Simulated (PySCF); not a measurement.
# TDDFT excited states: C5H8N2O2Si

C₅H₈N₂O₂Si.
Cartesian coordinates in Å at the PBE0-D3(BJ)/def2-SVP level; atoms count from 1:
```xyz
18
C5H8N2O2Si angstrom
C      3.187    0.620    0.180
O      2.113   -0.298    0.065
C      0.895    0.230    0.059
O      0.672    1.423    0.143
C     -0.172   -0.746   -0.060
C     -0.228   -2.122   -0.174
N     -1.520   -2.528   -0.256
C     -2.236   -1.426   -0.193
N     -1.481   -0.299   -0.073
Si    -2.058    1.406    0.020
H      3.179    1.337   -0.655
H      3.121    1.183    1.122
H      4.105    0.022    0.158
H      0.609   -2.818   -0.198
H     -3.325   -1.384   -0.231
H     -1.619    2.194   -1.157
H     -1.730    2.025    1.327
H     -3.537    1.199   -0.060
```

Method: TDDFT CAM-B3LYP/def2-SVPD, vertical, gas phase, core orbitals frozen in the response (PySCF).

```
state  E (eV)  ν̃ (cm⁻¹)       f  main configurations (H = HOMO, L = LUMO)
   S1    5.40      43520   0.318                                 H→L (96%)
   S2    5.46      44060  0.0000                  H-1→L (81%), H-3→L (12%)
   S3    6.15      49640  0.0000                  H-3→L (70%), H-1→L (14%)
   S4    6.36      51270   0.040                  H-2→L (79%), H→L+4 (16%)
   S5    6.66      53740  0.0020                               H→L+1 (86%)
   S6    7.09      57210  0.0066                             H-1→L+4 (83%)
   S7    7.25      58460   0.067     H→L+4 (70%), H-2→L (14%), H-4→L (11%)
   S8    7.46      60190  0.0038                               H→L+2 (82%)
   S9    7.49      60440   0.198                   H-4→L (80%), H→L+4 (8%)
  S10    7.60      61300  0.0074                  H→L+3 (66%), H→L+5 (20%)
```

Triplets (Tamm–Dancoff): T1 3.67 eV, H→L (94%); T2 5.17 eV, H-1→L (64%), H-3→L (24%); T3 5.42 eV, H-2→L (84%); T4 5.62 eV, H→L+4 (77%).

The lowest singlet lies at 5.40 eV (230 nm, ultraviolet) and is strong; its leading configuration is HOMO→LUMO (96%). The lowest level is also the most intense of those listed (f = 0.318). Löwdin shares by element: HOMO carbon 66% or more, nitrogen 8% or more (atoms not listed hold the other 25%); LUMO carbon 44% or more, oxygen 16% or more (atoms not listed hold the other 40%). Of the 10 states listed, 4 reach f = 0.01 and 2 stay under 0.0005. The oscillator strengths of these states sum to 0.643; summed over the whole spectrum of an exact calculation they would give the number of electrons, 82 (Thomas–Reiche–Kuhn). Orbital energies (eV): HOMO-3 -10.28, HOMO-2 -9.81, HOMO-1 -9.46, HOMO -8.45, LUMO -0.22, LUMO+1 0.95, LUMO+2 1.24. All these states lie below the vertical ionisation energy of 9.08 eV (ΔSCF). Only the lowest 10 singlets were computed, as vertical energies without vibronic structure.

One conformer stands for the species.

The TDDFT CAM-B3LYP/def2-SVPD run behind this (18 atoms in its input) took 5.3 min of wall time on one thread of Arm Neoverse V2, with a peak memory of 1.4 GiB. The host was shared with other jobs, which can slow a run.
